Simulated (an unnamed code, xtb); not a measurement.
One start relaxed at several levels (xtb for GFN2-xTB, else the unnamed code in def2-TZVP; the unnamed code runs unrestricted): C5H11Si (intended: SMILES C=[C][Si](C)(C)C), reference geometry (rough xTB geometry).

```xyz
17

C     -2.0024     1.6990    -1.2021
C     -1.2949     0.8771    -0.5004
Si     0.1069    -0.1342     0.1214
C      0.8306     0.7401     1.6529
C     -0.5641    -1.8569     0.5950
C      1.4815    -0.3649    -1.1962
H     -3.0444     1.9125    -0.9814
H     -1.6234     2.2402    -2.0692
H      1.7385     0.2516     1.9941
H      0.1250     0.7355     2.4775
H      1.0756     1.7748     1.4368
H     -1.3223    -1.7853     1.3686
H     -1.0156    -2.3489    -0.2613
H      0.2257    -2.5034     0.9664
H      1.7670     0.5854    -1.6368
H      2.3739    -0.8109    -0.7657
H      1.1426    -1.0118    -1.9999
```
Charge 0, spin multiplicity 2.

Bonds are judged by distance (1.2 times the sum of covalent radii, 1.32 for bridging hydrogen, 1.5 where pieces are held stiffly; atoms across a flat four-ring of two O, N, S or halogen bridges, and doubly bridged s-block atoms, are not joined).

The multiplicity alone is fixed; the levels may sit in different spatial states.

```csv
level,first stationary point,lowering from it (kcal/mol),final structure,point group,C–C bonds (Å),C–Si bonds (Å),C–H bonds (Å),lowest mode (cm⁻¹),"rough cost (core-s, shared machine)"
GFN2-xTB,minimum,0.0,same bonds,Cs,1.292,1.840 to 1.919,1.085 to 1.090,55,-
PBE,minimum,0.0,same bonds,Cs,1.310,1.834 to 1.892,1.099 to 1.103,66,1000
PBE0,minimum,0.0,same bonds,Cs,(withheld),(withheld),(withheld),73,3000
```

**Question.** Estimate the withheld PBE0 entries.

**Answer.** 
- PBE0, C–C bonds (Å): 1.303
- PBE0, C–Si bonds (Å): 1.832 to 1.878
- PBE0, C–H bonds (Å): 1.092 to 1.094

GFN2-xTB: This xTB method has no spin polarisation; the multiplicity only sets the occupations.
PBE, PBE0: At the end point <S²> = 0.76.
